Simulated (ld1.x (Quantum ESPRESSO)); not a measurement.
# u(r) = r·R(r): atom against pseudo-atom (protactinium)

Columns: radius, all-electron u(r) and pseudo u(r) of the 6d shell (level -2.37 eV) of protactinium in the configuration [Rn] 5f2 6d1 7s2 7p0; PBE, scalar-relativistic, TM semilocal scheme, ld1.x (Quantum ESPRESSO) 7.5.

| r (bohr) | all-electron | pseudo |
| --- | --- | --- |
| 0.165 | -0.0187 | -0.0010 |
| 0.330 | -0.1337 | -0.0076 |
| 0.495 | 0.1124 | -0.0246 |
| 0.660 | 0.2560 | -0.0552 |
| 0.825 | 0.2292 | -0.1004 |
| 0.990 | 0.1049 | -0.1587 |
| 1.155 | -0.0499 | -0.2267 |
| 1.320 | -0.1977 | -0.2994 |
| 1.485 | -0.3227 | -0.3713 |
| 1.650 | -0.4203 | -0.4371 |
| 1.815 | -0.4916 | -0.4926 |
| 1.980 | -0.5401 | -0.5355 |
| 2.145 | -0.5700 | -0.5650 |
| 2.310 | -0.5852 | -0.5818 |
| 2.475 | -0.5894 | -0.5876 |
| 2.640 | -0.5853 | -0.5846 |
| 2.805 | -0.5753 | -0.5752 |
| 2.970 | -0.5612 | -0.5612 |
| 3.135 | -0.5441 | -0.5441 |
| 3.300 | -0.5251 | -0.5251 |
| 3.465 | -0.5048 | -0.5048 |
| 3.630 | -0.4838 | -0.4838 |
| 3.795 | -0.4624 | -0.4624 |
| 3.960 | -0.4409 | -0.4409 |
| 4.125 | -0.4194 | -0.4194 |
| 4.290 | -0.3982 | -0.3982 |

(1) How many radial nodes do the two functions have?

(2) At about which radius was the pseudo-wave matched?

(3) Is the pseudo-wave norm-conserving?

Answers

(1) The all-electron 6d function has n − l − 1 = 3 (the table is too coarse to show those close to the nucleus); the pseudo-wave has 0, since the states of the same l below it are removed with the core.

(2) 3.25 bohr. The columns agree to 0.0005 from 2.81 bohr on; several derivatives are matched, so the curves merge somewhat inside the radius.

(3) Yes: the TM semilocal scheme keeps the norm inside the radius equal to the all-electron one, which fixes the energy derivative of the logarithmic derivative at the level.

Run time: the calculation behind this needed 3.4 s of wall time on one thread (processor not recorded).
